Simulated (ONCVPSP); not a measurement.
# Configuration tests for radium (ONCV)

ONCVPSP 4.0.1 input, shortened (lines: element, Z, core and valence counts, functional; n l f; lmax; l rc ep ncon nbas qcut; lloc lpopt rc5 dvloc0; l nproj debl; icmod fcfact rcfact), PBEsol, scalar-relativistic:

```
  Ra 88.00   13    3  -116133      upf
    1    0    2.00
    2    0    2.00
    2    1    6.00
    3    0    2.00
    3    1    6.00
    3    2   10.00
    4    0    2.00
    4    1    6.00
    4    2   10.00
    4    3   14.00
    5    0    2.00
    5    1    6.00
    5    2   10.00
    6    0    2.00
    6    1    6.00
    7    0    2.00
    2
    0    2.65    0.00    4    9    6.00
    1    2.75    0.00    3    6    5.40
    2    2.55    0.09    4    8    3.20
    2    5    2.55    0.00
    0    2    1.20
    1    3    1.60
    2    0    1.30
    3    3.25    1.70
```

In the d channel the program set the typed energies aside and used 0.050 Ha.

Energies are relative to the spin-unpolarised reference configuration 6s2 6p6 7s2; without spin polarisation the order of configurations can differ from experiment.

```json
{"valence configuration": "6s2 6p6 7s1", "charge": "+1", "ΔE all-electron (eV)": "5.472", "error AE − PS (meV)": "-2.9"}
{"valence configuration": "6s2 6p6 7s1.5", "charge": "+0.5", "ΔE all-electron (eV)": "2.184", "error AE − PS (meV)": "-0.6"}
{"valence configuration": "6s2 6p6 7s1 7p1", "charge": "0", "ΔE all-electron (eV)": "2.371", "error AE − PS (meV)": "-2.3"}
```

**Question.** What are ΔE and the potential's error for 6s2 6p6 7s0?

**Answer.** ΔE = 15.547 eV all-electron; the error (AE − PS) is -33 meV.

Levels in the configuration 6s2 6p6 7s0:

```csv
level,all-electron (eV),pseudo (eV)
6s,-47.327,-47.358
6p,-28.700,-28.722
```

Note: ghosts flagged at negative energy: s at -1057.7 eV; no localised positive-energy state flagged. A true bound ghost makes a file unfit for plane-wave use.

Cost: the ONCVPSP run behind this took 4.3 s of wall time on one thread (processor not recorded).
